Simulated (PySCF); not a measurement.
A series of related molecules.

All values: PBE0/pcSseg-1 (PySCF) at GFN2-xTB geometries, gas phase, one conformer each.

Question: Rank by LUMO energy, highest first.
A. `[SiH3]CC[SiH2]C(Cl)Cl`
B. `Cl[C@H]([SiH2]CC[SiH3])C(F)(F)F`
C. `[SiH3]CC[SiH2]CCl`
D. `CC(=S)[C@H](Cl)[SiH2]CC[SiH3]`

Answer: C (0.24 eV), B (-0.02 eV), A (-0.19 eV), D (-2.24 eV).

Question: Rank by the highest IAO charge on any atom, highest value first.
A. `FC(F)(F)[C@H](Cl)[SiH2]CC[SiH3]`
B. `[SiH3]CC[SiH2]C(Cl)Cl`
C. `[SiH3]CC[SiH2][C@@H](Cl)C1CC1`

Answer: A (+0.803 e), B (+0.776 e), C (+0.752 e).

Question: Rank by dipole moment, lowest first.
A. `[SiH3:1][CH2:2][CH2:3][SiH2:4][C@@H:5]([Cl:6])[CH:7]1[CH2:8][CH2:9]1` with Si1–C2–C3–Si4 72°, C2–C3–Si4–C5 173°, C3–Si4–C5–Cl6 -63°, Si4–C5–C7–C8 85°
B. `[F:1][C:2]([F:3])([F:4])[C@H:5]([Cl:6])[SiH2:7][CH2:8][CH2:9][SiH3:10]` with C2–C5–Si7–C8 -60°, C5–Si7–C8–C9 -174°, Si7–C8–C9–Si10 180°
C. `[N:1]#[C:2][CH2:3][C@H:4]([Cl:5])[SiH2:6][CH2:7][CH2:8][SiH3:9]` with C2–C3–C4–Cl5 -64°, C3–C4–Si6–C7 180°, C4–Si6–C7–C8 175°, Si6–C7–C8–Si9 178°
D. `[SiH3:1][CH2:2][CH2:3][SiH2:4][CH:5]([Cl:6])[Cl:7]` with Si1–C2–C3–Si4 -179°, C2–C3–Si4–C5 178°, C3–Si4–C5–Cl6 176°
E. `[SiH3:1][CH2:2][CH2:3][SiH2:4][CH2:5][Cl:6]` with Si1–C2–C3–Si4 72°, C2–C3–Si4–C5 172°, C3–Si4–C5–Cl6 63°
F. `[CH3:1][C:2](=[S:3])[C@H:4]([Cl:5])[SiH2:6][CH2:7][CH2:8][SiH3:9]` with C1–C2–C4–Cl5 27°, C2–C4–Si6–C7 -62°, C4–Si6–C7–C8 173°, Si6–C7–C8–Si9 180°

Answer: A (1.49 D), F (1.70 D), E (2.02 D), D (2.30 D), B (2.61 D), C (4.84 D).

All values together:

```json
{"SMILES": "[SiH3]CC[SiH2]CCl", "change": "parent", "formula": "C3H11ClSi2", "μ (D)": "2.02", "HOMO (eV)": "-7.96", "LUMO (eV)": "0.24", "lowest IAO charge (e)": "-0.528 (C)", "highest IAO charge (e)": "+0.762 (Si)", "lowest Hirshfeld charge (e)": "-0.156 (C)", "highest Hirshfeld charge (e)": "+0.335 (Si)"}
{"SMILES": "CC(=S)[C@H](Cl)[SiH2]CC[SiH3]", "change": "H on C replaced by C(S)CH3", "formula": "C5H13ClSSi2", "μ (D)": "1.70", "HOMO (eV)": "-6.55", "LUMO (eV)": "-2.24", "lowest IAO charge (e)": "-0.532 (C)", "highest IAO charge (e)": "+0.779 (Si)", "lowest Hirshfeld charge (e)": "-0.160 (C)", "highest Hirshfeld charge (e)": "+0.338 (Si)"}
{"SMILES": "FC(F)(F)[C@H](Cl)[SiH2]CC[SiH3]", "change": "H on C replaced by CF3", "formula": "C4H10ClF3Si2", "μ (D)": "2.61", "HOMO (eV)": "-8.10", "LUMO (eV)": "-0.02", "lowest IAO charge (e)": "-0.533 (C)", "highest IAO charge (e)": "+0.803 (C)", "lowest Hirshfeld charge (e)": "-0.159 (C)", "highest Hirshfeld charge (e)": "+0.324 (Si)"}
{"SMILES": "N#CC[C@H](Cl)[SiH2]CC[SiH3]", "change": "H on C replaced by CH2CN", "formula": "C5H12ClNSi2", "μ (D)": "4.84", "HOMO (eV)": "-8.21", "LUMO (eV)": "-0.19", "lowest IAO charge (e)": "-0.526 (C)", "highest IAO charge (e)": "+0.762 (Si)", "lowest Hirshfeld charge (e)": "-0.224 (N)", "highest Hirshfeld charge (e)": "+0.335 (Si)"}
{"SMILES": "FC[C@H](Cl)[SiH2]CC[SiH3]", "change": "H on C replaced by CH2F", "formula": "C4H12ClFSi2", "μ (D)": "2.34", "HOMO (eV)": "-7.92", "LUMO (eV)": "0.31", "lowest IAO charge (e)": "-0.530 (C)", "highest IAO charge (e)": "+0.767 (Si)", "lowest Hirshfeld charge (e)": "-0.158 (C)", "highest Hirshfeld charge (e)": "+0.323 (Si)"}
{"SMILES": "[SiH3]CC[SiH2][C@@H](Cl)C1CC1", "change": "H on C replaced by cPr", "formula": "C6H15ClSi2", "μ (D)": "1.49", "HOMO (eV)": "-7.67", "LUMO (eV)": "0.35", "lowest IAO charge (e)": "-0.528 (C)", "highest IAO charge (e)": "+0.752 (Si)", "lowest Hirshfeld charge (e)": "-0.156 (C)", "highest Hirshfeld charge (e)": "+0.324 (Si)"}
{"SMILES": "[SiH3]CC[SiH2]C(Cl)Cl", "change": "H on C replaced by Cl", "formula": "C3H10Cl2Si2", "μ (D)": "2.30", "HOMO (eV)": "-7.89", "LUMO (eV)": "-0.19", "lowest IAO charge (e)": "-0.534 (C)", "highest IAO charge (e)": "+0.776 (Si)", "lowest Hirshfeld charge (e)": "-0.157 (C)", "highest Hirshfeld charge (e)": "+0.324 (Si)"}
```

Conformers: `[SiH3:1][CH2:2][CH2:3][SiH2:4][CH2:5][Cl:6]` with Si1–C2–C3–Si4 72°, C2–C3–Si4–C5 172°, C3–Si4–C5–Cl6 63°; `[CH3:1][C:2](=[S:3])[C@H:4]([Cl:5])[SiH2:6][CH2:7][CH2:8][SiH3:9]` with C1–C2–C4–Cl5 27°, C2–C4–Si6–C7 -62°, C4–Si6–C7–C8 173°, Si6–C7–C8–Si9 180°; `[F:1][C:2]([F:3])([F:4])[C@H:5]([Cl:6])[SiH2:7][CH2:8][CH2:9][SiH3:10]` with C2–C5–Si7–C8 -60°, C5–Si7–C8–C9 -174°, Si7–C8–C9–Si10 180°; `[N:1]#[C:2][CH2:3][C@H:4]([Cl:5])[SiH2:6][CH2:7][CH2:8][SiH3:9]` with C2–C3–C4–Cl5 -64°, C3–C4–Si6–C7 180°, C4–Si6–C7–C8 175°, Si6–C7–C8–Si9 178°; `[F:1][CH2:2][C@H:3]([Cl:4])[SiH2:5][CH2:6][CH2:7][SiH3:8]` with F1–C2–C3–Cl4 81°, C2–C3–Si5–C6 -171°, C3–Si5–C6–C7 -179°, Si5–C6–C7–Si8 180°; `[SiH3:1][CH2:2][CH2:3][SiH2:4][C@@H:5]([Cl:6])[CH:7]1[CH2:8][CH2:9]1` with Si1–C2–C3–Si4 72°, C2–C3–Si4–C5 173°, C3–Si4–C5–Cl6 -63°, Si4–C5–C7–C8 85°; `[SiH3:1][CH2:2][CH2:3][SiH2:4][CH:5]([Cl:6])[Cl:7]` with Si1–C2–C3–Si4 -179°, C2–C3–Si4–C5 178°, C3–Si4–C5–Cl6 176°.

Q: Give the shifts from the parent, `[SiH3]CC[SiH2]CCl`.

A: 
| SMILES | change in μ (D) | change in HOMO (eV) | change in LUMO (eV) |
| --- | --- | --- | --- |
| CC(=S)[C@H](Cl)[SiH2]CC[SiH3] | -0.32 | +1.41 | -2.48 |
| FC(F)(F)[C@H](Cl)[SiH2]CC[SiH3] | +0.59 | -0.14 | -0.26 |
| N#CC[C@H](Cl)[SiH2]CC[SiH3] | +2.82 | -0.25 | -0.43 |
| FC[C@H](Cl)[SiH2]CC[SiH3] | +0.32 | +0.04 | +0.07 |
| [SiH3]CC[SiH2][C@@H](Cl)C1CC1 | -0.53 | +0.29 | +0.11 |
| [SiH3]CC[SiH2]C(Cl)Cl | +0.28 | +0.07 | -0.43 |

Timing: 7 timed runs behind this (PBE0/pcSseg-1 NMR shielding; inputs of 17 to 24 atoms) took 35 to 90 s of wall time each (median 56 s), on one thread of Arm Neoverse N1 or Arm Neoverse V2. The hosts were shared with other jobs.
